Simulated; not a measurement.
Results of a calculation; reference values are marked as such.
K V, configuration [Ne] 3s2 3p2.75 4f0.25 (fractional occupations, a model configuration). Level of theory: non-relativistic Kohn-Sham, r2SCAN, spin-polarised, spherical densities, point nucleus; open shells are filled with parallel spins first; meta-GGA in the generalised Kohn-Sham scheme (a radial shooting solver on a logarithmic mesh with Libxc functionals).

Normalised radial functions P(r) = r R(r), r in bohr:

| r | 2s down | 3p down |
|---|---|---|
| 0.003946 | 0.1699 | 0.0012 |
| 0.005179 | 0.2178 | 0.0020 |
| 0.006744 | 0.2751 | 0.0034 |
| 0.008852 | 0.3464 | 0.0057 |
| 0.01153 | 0.4278 | 0.0095 |
| 0.01501 | 0.5193 | 0.0155 |
| 0.0197 | 0.6191 | 0.0256 |
| 0.02565 | 0.7109 | 0.0411 |
| 0.03367 | 0.7821 | 0.0657 |
| 0.04384 | 0.8019 | 0.1013 |
| 0.05755 | 0.7354 | 0.1537 |
| 0.07494 | 0.5493 | 0.2221 |
| 0.09836 | 0.2048 | 0.3085 |
| 0.1281 | -0.2727 | 0.3988 |
| 0.1681 | -0.8467 | 0.4751 |
| 0.2189 | -1.3538 | 0.4968 |
| 0.2873 | -1.6569 | 0.4181 |
| 0.3741 | -1.6232 | 0.2093 |
| 0.4872 | -1.2816 | -0.1231 |
| 0.6395 | -0.7775 | -0.5244 |
| 0.8327 | -0.3557 | -0.8531 |
| 1.093 | -0.1110 | -0.9773 |
| 1.423 | -0.0234 | -0.8432 |
| 1.868 | -0.0026 | -0.5352 |
| 2.432 | -0.0002 | -0.2416 |
| 3.193 | 0.0000 | -0.0675 |
| 4.157 | 0.0000 | -0.0117 |
| 5.457 | 0.0000 | -0.0010 |
| 7.106 | 0.0000 | 0.0000 |
| 9.327 | 0.0000 | 0.0000 |
| 12.14 | 0.0000 | 0.0000 |

2s down: eigenvalue -422.83 eV, 1 radial node at r = 0.111 bohr, <r> = 0.387 bohr, 90 % of the charge inside 0.603 bohr. 3p down (empty): eigenvalue -70.004 eV, 1 radial node at r = 0.446 bohr, <r> = 1.24 bohr, 90 % of the charge inside 1.87 bohr.

Run time: the calculation behind this needed 0.15 s of wall time on one thread (processor not recorded).
